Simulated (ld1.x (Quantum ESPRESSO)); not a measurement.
**Transferability test, PAW potential for cadmium (Cd)**

* Element: Cd (Z = 48)
* Generator: ld1.x (Quantum ESPRESSO) 7.5
* Type: PAW
* Functional: PBE
* Relativity: scalar-relativistic
* Frozen core: [Ar] 3d10 4s2
* Valence charge: 18
* Reference configuration: 4p6 4d10 5s2 5p0
* Partial waves: 5s (bound): rcut 1.70, rcutus 2.25 bohr; 5s channel at -0.05 Ry: rcut 1.70, rcutus 2.25 bohr; 4p (bound): rcut 1.75, rcutus 2.00 bohr; 5p (bound, empty): rcut 1.75, rcutus 2.00 bohr; 4d (bound): rcut 1.55, rcutus 2.68 bohr; 4d channel at 0.35 Ry: rcut 1.55, rcutus 2.68 bohr
* Local potential: all-electron potential smoothed inside 1.90 bohr (lloc = -1)
* Core correction: Bessel-smoothed model core, default radius (core density twice the valence density)
* Augmentation charge: PSQ, inside the norm-conserving radii

Energies are relative to the spin-unpolarised reference configuration 4p6 4d10 5s2 5p0; without spin polarisation the order of configurations can differ from experiment. Not all tests gave a result: test run stopped at test 5 of 7 (negative rho), 1 before it not solved. Left out of the table: 4p5 4d10 5s2 5p0 (solver errors, printed error -17.6 eV).

| valence configuration | charge | ΔE all-electron (eV) | error AE − PS (meV) |
| --- | --- | --- | --- |
| 4p6 4d10 5s1 5p0 | +1 | 9.272 | -2.4 |
| 4p6 4d10 5s0 5p0 | +2 | 26.398 | -8.6 |
| 4p6 4d9 5s0 5p0 | +3 | 64.407 | -74 |

Time and hardware: the run behind this took 1.6 s (wall time) on one thread (processor not recorded).
